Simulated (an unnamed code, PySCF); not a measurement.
C3H8OSi2, SMILES O[Si@@H]1CC=C[SiH2]1. Atoms are numbered in the order given.

```xyz
14

O     -2.2947    -0.4329     0.3694
Si    -0.9299    -0.3223    -0.6024
C      0.4243    -1.5867    -0.1305
C      1.5569    -0.9093     0.6117
C      1.7227     0.4275     0.6943
Si     0.4453     1.5281    -0.1463
H     -2.2345    -0.0306     1.2434
H     -1.4195    -0.5435    -1.9879
H     -0.0032    -2.4094     0.4707
H      0.8165    -2.0706    -1.0455
H      2.2888    -1.5731     1.0938
H      2.5899     0.8135     1.2425
H     -0.1208     2.5522     0.7862
H      1.0009     2.2534    -1.3294
```

Geometry: B3LYP-D3(BJ)/def2-SVP. The structure was generated by enumeration; whether it is a known compound was not checked. Other conformers were not sampled.

Vertical ionisation energy (IE) and electron affinity (EA) in eV. Rows of orbital energies are one-electron estimates. Where ΔSCF, EOM or ADC give a negative EA the extra electron is unbound and the value depends on the basis.

| level | IE | EA |
|---|---|---|
| −ε(HOMO), −ε(LUMO), CAM-B3LYP/def2-TZVP (PySCF) | 8.59 | -0.51 |
| −ε(HOMO), −ε(LUMO), PBE/def2-TZVP (PySCF) | ___ | ___ |
| ΔSCF, PBE0/def2-SVPD (unnamed code), final states of multiplicity 2 and 2 | 9.20 | -0.88 |
| ΔSCF, PBE/def2-SVPD (unnamed code), final states of multiplicity 2 and 2 | 8.87 | -0.67 |

Problem. Complete the blanks. (An estimate is asked for; the answer gives what the named calculation found.)

Solution. 
- −ε(HOMO), −ε(LUMO), PBE/def2-TZVP (PySCF), IE: 6.13
- −ε(HOMO), −ε(LUMO), PBE/def2-TZVP (PySCF), EA: 1.54

Problem. What vertical singlet–triplet gap does ΔSCF give with PBE0/def2-SVPD (unnamed code) and with PBE/def2-SVPD (unnamed code)? (The exact figures need the calculation; the answer reports its results.)

Solution. 4.03 and 4.15 eV (triplet above singlet where positive).
